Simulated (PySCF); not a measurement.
Calculation: PySCF with B3LYP-D3(BJ)/def2-TZVP. Gas-phase values, no solvent. B3LYP has the VWN-RPA correlation part, as in Gaussian. Excitations are Tamm–Dancoff values on a coarser integration grid. The basis has no diffuse functions, so Rydberg states are missing or too high.

Reference species (SMILES): `C1=CC1(C)C` (neutral, multiplicity 1).

The T1 excitation (TDA) is 4.23 eV. The HOMO comes out as -6.98 eV and the dipole moment comes out as 0.32 D.

After one change: the T1 excitation (TDA) increases by 0.14 eV; the HOMO increases by 0.41 eV; the dipole moment rises by 0.08 D.

**Question.** What was changed between the two runs? The new species is one of these.
(A) `C[C@@H]1C=CC1`
(B) `C#CC(C)C`
(C) `CC1=CCC1`
(D) `C1CC12CC2`

**Answer.** C, `CC1=CCC1`
